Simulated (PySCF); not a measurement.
A small calculation by hand: oscillator strength and radiative lifetime

Al(H)2(OH)(HOMe) (CH7AlO2), SMILES CO.[OH][AlH2] (of its parts, which are bonded in the computed structure), neutral, multiplicity 1.

Coordinates come from a B3LYP-D3(BJ)/def2-SVP optimisation. The structure was generated by enumeration; whether it is a known compound was not checked.

TDA-B3LYP/def2-SVPD (PySCF 2.14.0) puts the first singlet state with f over 0.02 at 6.73 eV (vertical), with the transition dipole (0.355, -0.418, 0.114) in atomic units.

Problem. Find the oscillator strength, the wavelength and the radiative lifetime that this transition would have in vacuum if emission retraced absorption.

Solution. 
|μ|² = 0.3137 au, so |μ| = 1.42 D. ΔE = 6.73/27.211 = 0.2473 hartree. f = (2/3) ΔE |μ|² = 0.052 (the program prints 0.052).
λ = 1239.84/6.73 = 184 nm; ν = 54281 cm⁻¹.
Einstein's coefficient A = 0.6670 ν² f s⁻¹ (ν in cm⁻¹) = 1.0e8 s⁻¹, so τ = 1/A = 9.8 ns. This state is S3; the lower singlets have f = 0.008, 0.005. The figure is the radiative limit of this one transition; relaxation, internal conversion, crossing to triplets and a medium change what is measured.
